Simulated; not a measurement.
Species: the mercury ion Hg+. Configuration: [Xe] 4f14 5d10 6s1.

Method: Dirac Kohn-Sham, XLYP, spin-unpolarised, spherical densities, finite nucleus; Fermi nuclear charge, rms radius 5.4648 fm; computed with a radial shooting solver on a logarithmic mesh with Libxc functionals.

Energy parts (eV):
total: -534950.67
kinetic: 616728.38
electron-nucleus: -1348472.64
Hartree: 207012.09
exchange-correlation: -10218.49

Orbitals (lengths in bohr, moments of r in powers of bohr):
orbital,occ.,eigenvalue (eV),<r^2>
1s1/2,2,-83018.02,0.0003810
2s1/2,2,-14709.92,0.005740
2p1/2,2,-14118.82,0.004053
2p3/2,4,-12170.50,0.005239
3s1/2,2,-3497.020,0.03725
3p1/2,2,-3229.637,0.03391
3p3/2,4,-2798.110,0.04031
3d3/2,4,-2353.538,0.03085
3d5/2,6,-2261.064,0.03259
4s1/2,2,-775.5801,0.1800
4p1/2,2,-660.7488,0.1833
4p3/2,4,-556.5243,0.2155
4d3/2,4,-368.4049,0.2264
4d5/2,6,-348.9751,0.2378
5s1/2,2,-126.8462,0.9136
4f5/2,6,-106.8934,0.2774
4f7/2,8,-102.7001,0.2853
5p1/2,2,-88.9172,1.067
5p3/2,4,-70.6059,1.293
5d3/2,4,-19.8727,2.447
5d5/2,6,-18.0000,2.673
6s1/2,1,-14.7856,7.260

The highest occupied level is 6s1/2 at -14.786 eV. The electron density at the nucleus is 2.325e+06 e/bohr^3. For comparison, the ionisation energy in NIST's Atomic Spectra Database is 18.757 eV (measured). In exact Kohn-Sham theory the highest level is minus the ionisation energy, but local and semilocal functionals leave it too shallow, through self-interaction and a potential that decays too fast; potentials with the right tail come closer. The density falls to 0.001 e/bohr^3 at r = 3.92 bohr. Summed over all electrons, <r^2> = 50.75 bohr^2, which gives a Langevin (diamagnetic) susceptibility term of -40.2 x 10^-6 cm^3/mol.

Beside tabulated values, note that spin-unpolarised runs miss the spin-polarisation part of the exchange energy of open shells.

The calculation behind this took 0.23 s (wall time) on one thread (processor not recorded).
